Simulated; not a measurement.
Reactions of CH₃BF₂, SMILES `FBCF`.

Program: an electronic-structure code. Geometries: PBE0-D4/def2-TZVP. ΔE: electronic, gas phase. CCSD(T)/CBS adds triple-zeta CCSD(T) − MP2 to the extrapolated MP2 energy (def2 sets, frozen cores). This one scheme is used for every species, atoms too. DFT in def2-TZVPP. Open shells (•) are unrestricted, without spin–orbit coupling. Spin–orbit coupling would lower the free atoms: a little for B, C, F. Elements past krypton have def2 core potentials. Bonds to I, Se are less sure, by a few kJ/mol each and by 10 to 20 or more in all where they break to atoms, as the def2 sets lack core-valence functions. Scalar relativity is left out up to krypton. One conformer a species, not always the lowest.

```
                                                    reaction  CCSD(T)/CBS(def2) (kJ/mol)
                              `FBCF` → B• + C• + 2 F• + 3 H•                        2725
              `FBCF` + `[NH2][AlH2]` → `FC[NH][AlH2]` + `BF`                           ?
                    `FBCF` + `C=N` → `C=NBF` + fluoromethane                           ?
                                `FBCF` + HCl → `FCBCl` + H–F                          43
`FBCF` + `O[SiH](O)O[SiH2]F` → `OB(F)CF` + `O[SiH2]O[SiH2]F`                           ?
                                     `FBCF` → `BF` + `[CH]F`                         398
                          `FBCF` → `FBF` + `[CH2]` (triplet)                         217
                                 `FBCF` + H₂O → `OCBF` + H–F                          -4
                   `FBCF` + H₂Se → `FB[SeH]` + fluoromethane                         -76
                                  `FBCF` + HI → `FCBI` + H–F                          60
```

(1) Fill in the missing values. (Estimate.)

Largest T1 diagnostic: 0.018, for `[CH]F`.

Results:

(1) The program gave: `FBCF` + `[NH2][AlH2]` → `FC[NH][AlH2]` + `BF`: +35.7 kJ/mol; `FBCF` + `C=N` → `C=NBF` + fluoromethane: -89.1 kJ/mol; `FBCF` + `O[SiH](O)O[SiH2]F` → `OB(F)CF` + `O[SiH2]O[SiH2]F`: -33.3 kJ/mol.

Wall-clock times of runs on species here (2 to 11 atoms): PBE0-D4/def2-TZVPP single point (22 runs), 0.15 to 3 s each on 2 to 4 threads; CCSD(T)/def2-TZVPP single point (22 runs), 0.25 s to 16 min each on 2 to 4 threads, plus one NVIDIA H100 GPU for one of the runs; PBE0-D4/def2-TZVP relaxation (22 runs), 0.65 to 52 s each on 2 to 4 threads; PBE0-D4/def2-TZVP vibrational analysis (21 runs), 0.8 s to 2 min each on 2 to 4 threads. They ran on various AMD EPYC and Arm Neoverse processors (where recorded). Some hosts and some GPUs were shared, and the program was a development build.
